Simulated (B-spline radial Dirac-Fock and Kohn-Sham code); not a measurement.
Model: Dirac-Fock (average of configuration) total-energy differences with a finite nucleus, the Breit interaction including its frequency dependence, and self-energy and vacuum-polarisation corrections. Program: a radial atomic solver. Free atoms and ions in their tabulated ground configurations, energies from the vacuum level.

Q: Order these levels by binding energy, lowest first.
A. Fm⁴⁺ 5s
B. Cs³⁺ 3d5/2
C. Fl 4f5/2
D. Ir³⁺ 4p3/2
E. Ds 5s
F. Sm 3d3/2

A: A (514.0 eV), D (544.7 eV), E (730.5 eV), B (764.0 eV), F (1110.1 eV), C (1128.1 eV).

Q: Order these levels by binding energy, lowest first.
A. Rb⁴⁺ 4p
B. Er²⁺ 5p3/2
C. Zr²⁺ 4p1/2
D. Db⁺ 6p1/2
E. Sg³⁺ 5f7/2
F. Bh³⁺ 6p1/2

A: B (43.99 eV), C (54.70 eV), E (62.77 eV), A (66.71 eV), D (70.55 eV), F (103.0 eV).

Q: Order these levels by binding energy, lowest first.
A. Cm⁴⁺ 2s
B. Te⁷⁺ 1s
C. Es⁵⁺ 2p3/2
D. Bi⁶⁺ 2p1/2
E. Re⁷⁺ 2s
F. U⁺ 2p1/2

A: E (12648.2 eV), D (15799.1 eV), C (20460.2 eV), F (20962.8 eV), A (24584.7 eV), B (31928.3 eV).

Values without a named source are computed, but for edge energies of neutral atoms, which are taken from tables.
